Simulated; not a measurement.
Consider the ligand exchange at a Ga–N bond: `C[O][Ga]([NH2])[Cl]` + H₂S → `C[O][Ga]([SH])[Cl]` + NH₃.

Calculated with an electronic-structure code (gas phase, PBE0-D4/def2-TZVP geometries, no zero-point term in ΔE). CBS: MP2 limit from def2 TZ/QZ plus the TZ coupled-cluster correction, frozen cores. This one scheme is used for every species. DFT in def2-TZVPP. For Ga outer-core shells are correlated without core-valence functions, which leaves a few kJ/mol of doubt a bond. Scalar relativity is left out up to krypton. One conformer a species, not always the lowest.

```csv
species,r2SCAN-D4 energy (Eh)
`C[O][Ga]([NH2])[Cl]`,-2556.20177
H₂S,-399.37429
`C[O][Ga]([SH])[Cl]`,-2899.04866
NH₃,-56.54866
```

**Question.** Work out ΔE.

**Answer.** ΔE = (-2899.04866) + (-56.54866) − (-2556.20177) − (-399.37429) = -0.02126 Eh = -55.8 kJ/mol. CCSD(T)/CBS gives -49.9 kJ/mol.

Largest T1 diagnostic among the species: 0.013.

Wall-clock times of runs on species here: PBE0-D4/def2-TZVP relaxation (4 runs), 0.6 to 42 s each. They ran on 2 to 4 threads of AMD EPYC 7R13 or Arm Neoverse V2 (where recorded), plus one NVIDIA H100 GPU for one of the runs. Some shared hosts and GPUs; development build.
